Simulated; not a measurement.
Reactions of BClH$_{4}$Si, SMILES `[SiH3]BCl`.

Gas-phase electronic energies from the program, PBE0-D4/def2-TZVP geometries. CBS: MP2 limit from def2 TZ/QZ plus the TZ coupled-cluster correction, frozen cores. This one scheme is used for every species. DFT in def2-TZVPP. B3LYP here is the variant with VWN-RPA as its local correlation; programs differ in this. For Ge outer-core shells are correlated without core-valence functions, which leaves a few kJ/mol of doubt a bond. Scalar relativity is left out up to krypton. Each species was taken in one conformer, which may not be the lowest.

| reaction | CCSD(T)/CBS(def2) (eV) |
| --- | --- |
| `[SiH3]BCl` + `[Cl][GeH3]` → `[SiH3][BH][GeH2][Cl]` + HCl | 0.96 |
| `[SiH3]BCl` + `C[CH2][Al]([NH2])[OH]` → `[NH2][Al]([OH])[CH2][SiH3]` + `CBCl` | -1.07 |
| `[SiH3]BCl` + `CN[SiH](Cl)OC` → `CN[SiH]([SiH3])Cl` + `COBCl` | -0.53 |
| `[SiH3]BCl` + `N[SiH3]` → `[SiH3]BN[SiH3]` + HCl | -0.45 |
| `[SiH3]BCl` + CH₃OH → `COBCl` + SiH₄ | ? |
| `[SiH3]BCl` + `S[SiH2]Cl` → `[SiH3]S[SiH2]Cl` + `BCl` | -0.85 |
| `[SiH3]BCl` + `C=O` → `O=CB[SiH3]` + HCl | 0.97 |
| `[SiH3]BCl` + `CS[SiH3]` → `CS[SiH2]BCl` + SiH₄ | ? |
| `[SiH3]BCl` + `CS[SiH2]O` → `CS[SiH2]O[SiH3]` + `BCl` | -1.27 |
| `[SiH3]BCl` + `CCO` → `CCOBCl` + SiH₄ | ? |

(1) Fill in the missing values. (An estimate is asked.)

Largest T1 diagnostic: 0.021, for `O=CB[SiH3]`.

## Answers

(1) The program gave: `[SiH3]BCl` + CH₃OH → `COBCl` + SiH₄: -1.73 eV; `[SiH3]BCl` + `CS[SiH3]` → `CS[SiH2]BCl` + SiH₄: -0.04 eV; `[SiH3]BCl` + `CCO` → `CCOBCl` + SiH₄: -1.76 eV.

Wall times of runs on species here (2 to 14 atoms): PBE0-D4/def2-TZVPP single point (25 runs), 0.2 to 13 s each on 2 to 4 threads, plus one NVIDIA H100 GPU for one of the runs; PBE0-D4/def2-TZVP vibrational analysis (20 runs), 1.5 s to 6.6 min each on 2 to 4 threads. They ran on various AMD EPYC, Arm Neoverse and Intel Xeon processors (where recorded). Some hosts and some GPUs were shared with other jobs. The program was a development build.
